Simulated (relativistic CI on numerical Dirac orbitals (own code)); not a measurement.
**Line list: Electric-dipole lines, Bk77+**

These numbers are calculated, not measured: Dirac-Coulomb-Breit CI, separate exchange-only KLI orbitals for each configuration, model QED, unscaled Slater integrals (own radial code, finite nucleus).

Configurations in the expansion (outside the closed core [Ne]): 3s2 3p6 3d2, 3s2 3p5 3d3, 3s 3p6 3d3, 3s2 3p6 3d 4s, 3s2 3p6 3d 4p, 3s2 3p6 3d 4d, 3s2 3p5 3d2 4s, 3s2 3p6 3d 4f, 3s2 3p5 3d2 4p, 3s2 3p6 4s2, 3s2 3p5 3d2 4d, 3s2 3p6 4s 4p, 3s 3p6 3d2 4s, 3s2 3p6 3d 5s, 3s 3p6 3d2 4p, 3s2 3p6 3d 5p, 3s2 3p6 4p 4d, 3s2 3p6 3d 5d, 3s2 3p6 3d 5f, 3s2 3p6 3d 5g, 3s 3p6 3d 4s 4p, 3p6 3d4, 3p5 3d5, 3p5 3d4 4s, 3p6 3d3 4s, 3p5 3d3 4s2, 3s2 3p6 4s 4d, 3s2 3p5 4s2 4d, 3s2 3p6 4p2, 3s2 3p5 4s 4p2, 3s 3p6 3d 4s2, 3s 3p6 4s2 4p, 3s 3p6 4s2 4d. Double excitations out of closed p, d and f shells are left out; levels of such configurations are missing from the list, as are those of other unlisted configurations, and high levels can miss mixing partners. These lack a partner that the ground configuration has and come out too high: 3s2 3p5 3d2 4p, 3s2 3p5 3d2 4d.

```
λ vac (Å)                   Lower                       Upper   A (s⁻¹)        gf  Branching (%)
   2.5000    3s2 3p6 3d2 3F_2 [1]   3s2 3p6 3d 4f 3G°_3 [341]  1.01e+15  6.63e+00           96.2
   2.5063    3s2 3p6 3d2 3F_2 [1]   3s2 3p6 3d 4f 3F°_2 [332]  4.40e+14  2.07e+00           90.6
   2.5134    3s2 3p6 3d2 3P_0 [2]   3s2 3p6 3d 4f 3D°_1 [344]  6.27e+14  1.78e+00           85.5
   2.6201    3s2 3p6 3d2 3F_3 [3]   3s2 3p6 3d 4f 3F°_3 [356]  1.44e+14  1.04e+00           22.4
   2.6230    3s2 3p6 3d2 3F_3 [3]   3s2 3p6 3d 4f 3G°_4 [353]  5.43e+14  5.04e+00           87.3
   2.6284    3s2 3p6 3d2 3P_2 [4]   3s2 3p6 3d 4f 3F°_3 [356]  4.90e+14  3.55e+00           76.4
   2.6291    3s2 3p6 3d2 3P_1 [6]   3s2 3p6 3d 4f 3P°_2 [359]  5.09e+14  2.64e+00           78.3
   2.6292    3s2 3p6 3d2 1G_4 [5]   3s2 3p6 3d 4f 3H°_5 [357]  5.40e+14  6.16e+00          100.0
   2.9022    3s2 3p6 3d2 1G_4 [5]  3s2 3p5 3d2 4s 1G°_4 [217]  9.77e+13  1.11e+00           98.6
   2.9112    3s2 3p6 3d2 3F_2 [1]  3s2 3p5 3d2 4s 3G°_3 [172]  1.25e+14  1.11e+00           99.7
   2.9129    3s2 3p6 3d2 3F_2 [1]  3s2 3p5 3d2 4s 3F°_2 [171]  1.08e+14  6.89e-01           99.6
   2.9143    3s2 3p6 3d2 3F_3 [3]  3s2 3p5 3d2 4s 3G°_4 [199]  9.97e+13  1.14e+00           98.2
   2.9192    3s2 3p6 3d2 1G_4 [5]  3s2 3p5 3d2 4s 1H°_5 [207]  9.30e+13  1.31e+00           99.7
   6.9614    3s2 3p6 3d2 3F_2 [1]      3s2 3p5 3d3 3D°_1 [83]  4.83e+13  1.05e+00           72.6
   7.0103    3s2 3p6 3d2 3F_3 [3]      3s2 3p5 3d3 3F°_3 [91]  1.91e+13  9.85e-01           47.2
   7.0196    3s2 3p6 3d2 1G_4 [5]      3s2 3p5 3d3 1F°_3 [95]  3.73e+13  1.93e+00           91.1
   7.0443    3s2 3p6 3d2 3P_1 [6]      3s2 3p5 3d3 3D°_2 [94]  2.94e+13  1.09e+00           70.1
   7.0470    3s2 3p6 3d2 3F_3 [3]      3s2 3p5 3d3 3D°_2 [90]  3.66e+13  1.36e+00           92.4
   7.0642    3s2 3p6 3d2 1G_4 [5]      3s2 3p5 3d3 1G°_4 [92]  4.29e+13  2.89e+00           79.6
   7.0702    3s2 3p6 3d2 3P_2 [4]      3s2 3p5 3d3 3F°_3 [91]  2.12e+13  1.11e+00           52.4
   7.0943   3s2 3p6 3d2 3F_4 [11]     3s2 3p5 3d3 3G°_5 [110]  3.19e+13  2.65e+00           99.8
   7.0945   3s2 3p6 3d2 3F_4 [11]     3s2 3p5 3d3 3F°_4 [109]  3.25e+13  2.20e+00           99.9
   7.1770    3s2 3p6 3d2 3F_2 [1]      3s2 3p5 3d3 3F°_2 [82]  2.69e+13  1.04e+00           99.9
   7.4066  3s2 3p5 3d3 3H°_6 [18]       3s 3p6 3d3 3G_5 [119]  3.43e+13  3.10e+00           59.5
   7.4372  3s2 3p5 3d3 3F°_3 [10]        3s 3p6 3d3 3D_2 [97]  3.99e+13  1.65e+00           69.1
   16.943    3s2 3p6 3d2 1G_4 [5]      3s2 3p5 3d3 1F°_3 [67]  4.46e+12  1.34e+00           96.8
   17.134    3s2 3p6 3d2 3F_2 [1]      3s2 3p5 3d3 3F°_2 [33]  3.79e+12  8.33e-01           99.4
   17.196    3s2 3p6 3d2 1G_4 [5]      3s2 3p5 3d3 1G°_4 [65]  4.50e+12  1.80e+00           90.1
   17.217    3s2 3p6 3d2 3F_2 [1]      3s2 3p5 3d3 3G°_3 [31]  3.52e+12  1.10e+00           99.1
   17.406   3s2 3p6 3d2 3F_4 [11]      3s2 3p5 3d3 3F°_4 [77]  3.93e+12  1.61e+00           99.2
```

Terms are leading LS components. Brackets give the number of a level in order of energy, since labels repeat. The list gives strong lines, with weight on those to low levels, without lines whose two gauges differ by over a factor of 2.5, among the lowest 400 of 2033 levels, so that lines to higher ones, which can be the strongest, are missing. Levels whose partners in the same complex of configurations lie outside the list can be far off, and so can their lines. Rates are taken at the computed energies, electric ones in the length gauge.

At this charge energies of transitions that change n are usually good to better than 1 %, and those within a shell (Δn = 0) to a few per cent.

From the table, what is the radiative lifetime of 3s2 3p6 3d 4f 3F°_3?

The listed rates from this level add up to about 6.34e+14 s⁻¹, 99 % of its decay; with all channels τ = 1.56e-15 s.

LS names give the leading component of a level, which can be under half, so a name can repeat, a term be missing and a line seem to break the LS rules.

Timing: the run behind this took 2.6 s on one thread of Intel Xeon 6975P-C (Granite Rapids). The host was shared with other jobs, which can slow a run.
